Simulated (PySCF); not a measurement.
Shieldings and the share of exact exchange

Molecule: `C[Si]1(Cl)CC1`, C₃H₇ClSi.

Mapped SMILES: `[CH3:1][Si:2]1([Cl:3])[CH2:4][CH2:5]1` (H(Xn): hydrogen on atom n).

GIAO shieldings (ppm, equivalent atoms averaged) in PySCF 2.14.0 with density-fitted response routines on the PBE0-D3(BJ)/def2-SVP geometry, basis pcSseg-2, gas phase, non-relativistic:

```csv
functional,exact exchange (%),σ(C4/C5),σ(Si2),σ(Cl3)
BLYP,0,171.4,344.8,948.9
BP86,0,175.6,356.1,957.6
PBE,0,176.0,357.8,957.2
B3LYP,20,177.3,361.0,968.6
PBE0,25,182.7,377.1,981.3
mPW1PW91,25,182.0,375.6,981.2
HF,100,195.0,423.4,1027.6
```

**Question.** Fit each shielding as a line in the percentage of exact exchange.

**Answer.** σ(C4/C5) = 175.0 + 0.21 x (rms 2.0 ppm); σ(Si2) = 353.6 + 0.71 x (rms 5.3 ppm); σ(Cl3) = 956.8 + 0.73 x (rms 4.7 ppm). The functionals also differ in their semilocal parts, which the line can't hold; Hartree–Fock has no correlation at all.

**Question.** What does the line predict for BHandHLYP (50 %), and what does the run give?

**Answer.** σ(C4/C5): 185.5 predicted, 184.6 computed; σ(Si2): 389.1 predicted, 383.9 computed; σ(Cl3): 993.3 predicted, 992.8 computed ppm.

Time and hardware: 8 timed runs behind this (inputs of 12 atoms) took 21 to 48 s of wall time each (median 33 s), on one thread of Arm Neoverse V1 or Arm Neoverse V2. Among them: HF/pcSseg-2 NMR shielding, 21 s; BP86/pcSseg-2 NMR shielding, 48 s. This isn't a like-for-like benchmark. The hosts were shared with other jobs.
